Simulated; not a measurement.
Re2+, 73 electrons, occupied as [Xe] 4f14 5d5 (the NIST ground configuration).

Method: scalar-relativistic Kohn-Sham, exchange-only LDA, spin-polarised, spherical densities, finite nucleus; open shells are filled with parallel spins first (spin-orbit coupling, left out, can overturn this in heavy ions); Fermi nuclear charge, rms radius 5.3698 fm; computed with a radial shooting solver on a logarithmic mesh with Libxc functionals.

Energy parts (hartree):
part                   energy
total             -16671.3697
kinetic            18417.4986
electron-nucleus  -41239.6952
Hartree             6463.5793
exchange            -312.7523

Orbitals (lengths in bohr, moments of r in powers of bohr; r(90%) holds 90 % of the orbital's charge):
orbital,occ.,eigenvalue (hartree),<1/r>,r(90%),<r>,<r^2>
1s up,1,-2630.893,88.65,0.0329,0.01805,0.0004486
1s down,1,-2630.893,88.65,0.0329,0.01805,0.0004486
2s up,1,-456.6593,20.74,0.118,0.07627,0.006885
2s down,1,-456.6505,20.74,0.118,0.07627,0.006885
2p up,3,-398.8649,18.75,0.111,0.06836,0.005711
2p down,3,-398.8577,18.75,0.111,0.06836,0.005711
3s up,1,-106.1195,7.683,0.290,0.1976,0.04466
3s down,1,-106.1159,7.683,0.290,0.1976,0.04465
3p up,3,-89.07036,7.082,0.296,0.1980,0.04545
3p down,3,-89.06654,7.082,0.296,0.1980,0.04545
3d up,5,-69.67195,6.689,0.278,0.1793,0.03767
3d down,5,-69.66582,6.688,0.278,0.1793,0.03767
4s up,1,-22.54919,3.274,0.633,0.4409,0.2195
4s down,1,-22.54070,3.274,0.633,0.4409,0.2195
4p up,3,-16.95248,2.971,0.682,0.4690,0.2502
4p down,3,-16.94381,2.971,0.681,0.4689,0.2501
4d up,5,-9.92079,2.647,0.750,0.5005,0.2902
4d down,5,-9.90988,2.648,0.749,0.5001,0.2897
4f up,7,-2.11532,2.158,0.962,0.5835,0.4248
4f down,7,-2.09386,2.169,0.949,0.5781,0.4148
5s up,1,-3.72830,1.290,1.49,1.040,1.215
5s down,1,-3.63881,1.304,1.48,1.030,1.192
5p up,3,-2.33603,1.085,1.77,1.213,1.668
5p down,3,-2.21862,1.102,1.75,1.197,1.624
5d up,5,-0.80311,0.7223,2.76,1.791,3.750
5d down,0,-0.64430,0.7318,2.79,1.789,3.789

The highest occupied level is 5d up at -21.854 eV. The density falls to 0.001 e/bohr^3 at r = 3.71 bohr.

The calculation behind this took 0.33 s (wall time) on one thread (processor not recorded).
